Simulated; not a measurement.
Abstraction of F: CBrCl2F + C2H3F2 → CBrCl2 + C2H3F3

Gas-phase species: CBrCl2F (bromodichlorofluoromethane) `FC(Cl)(Cl)Br`, singlet; C2H3F2 `[CH2]C(F)F`, doublet; CBrCl2 `Cl[C](Cl)Br`, doublet; C2H3F3 (1,1,2-trifluoroethane) `FCC(F)F`, singlet. A radical takes F: the energy is the difference in strength between two C–F bonds in different surroundings.

Shapes, held fixed at every level: PBE0-D4/def2-TZVP. Flexible molecules stand in one conformer, not always the lowest. Programs: an electronic-structure code. The zero-point and thermal change to 298 K, harmonic and unscaled (PBE0-D4/def2-TZVP), is +9.7 kJ/mol.

Problem. Estimate ΔH(298 K) of this reaction.

Solution. The highest level, CCSD(T)/def2-TZVPP, gives ΔH(298 K) = -29.3 kJ/mol; the levels span -35.8 to -22.4. The column of differences is taken from that level and isn't an error. No measured value is set beside it here. Open shells run unrestricted. Relativity is left out for Br. Outer-core shells of Br are correlated, in sets that cover them unevenly.

```
                level                    kind  ΔH(298 K) (kJ/mol)  less CCSD(T)/def2-TZVPP
       MP2/def2-TZVPP     perturbation theory               -22.4                     +6.9
        HF/def2-TZVPP            Hartree–Fock               -31.8                     -2.5
     SPW92/def2-TZVPP                     LDA               -35.8                     -6.5
  BHLYP-D4/def2-TZVPP           global hybrid               -33.5                     -4.2
r2SCAN0-D4/def2-TZVPP           global hybrid               -26.9                     +2.4
   wB97X-V/def2-TZVPP  range-separated hybrid               -32.8                     -3.5
   CCSD(T)/def2-TZVPP   coupled cluster or CI               -29.3                      0.0
```

Timing: 24 timed runs behind this (inputs of 4 to 8 atoms) took 0.4 s to 2.1 min of wall time each (median 4.1 s), on 2 to 4 threads of AMD EPYC 7R13 or Arm Neoverse V1 (where recorded), plus one NVIDIA H100 GPU for one of the runs. Among them: BHLYP-D4/def2-TZVPP single point (4 runs), 0.95 to 3.7 s each on 2 to 4 threads; PBE0-D4/def2-TZVP vibrational analysis (4 runs), 30 to 71 s each on 2 to 4 threads. Each time covers all that its run computed. Some hosts and some GPUs were shared, and the program was a development build.
